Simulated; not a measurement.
Input (PBE0/def2-TZVPD):

Input:
```yaml
crystal:
  periodic: [false, false, false]
  atoms:
    - {symbol: Al, position_ang: [-0.00000000, -0.00000000, -2.06753599]}
    - {symbol: I, position_ang: [0.00000000, 0.00000000, 0.50713147]}
basis:
  gaussian:
    orbitals: def2-TZVPD
hamiltonian:
  xc: {name: PBE0}
total_charge: -1
magnetization: {spin_polarized: true, initial_magnetization: 1}
```

Output:

```
Functional definition: PBE0
integrals: 0.03 GiB planned
753 factors; their error is unknown
mean field: 0.40 GiB planned
mean field evaluation 1: about -14695.1284 eV, gradient 1.5e1 eV
mean field evaluation 2: about -14695.0743 eV, gradient 1.7e1 eV
mean field evaluation 4: about -14696.6688 eV, gradient 7.9e-1 eV
mean field evaluation 8: about -14696.9214 eV, gradient 6.6e-2 eV
mean field evaluation 16: about -14696.9214 eV, gradient 2.6e-5 eV
mean field evaluation 32: about -14695.7749 eV, gradient 1.3e-3 eV
mean field -14696.92141304 eV, -540.1018999980 hartree, gradient 2.6e-5 eV, S^2 0.759013; 7 other end points of the search recorded, 0 dependent functions left out
reference -14696.92144285 eV, -540.1019010937 hartree; 20, 19 occupied and 82, 83 virtual orbitals, 753 factors
Total energy: -14696.92144285 eV, -540.1019010937 hartree
```
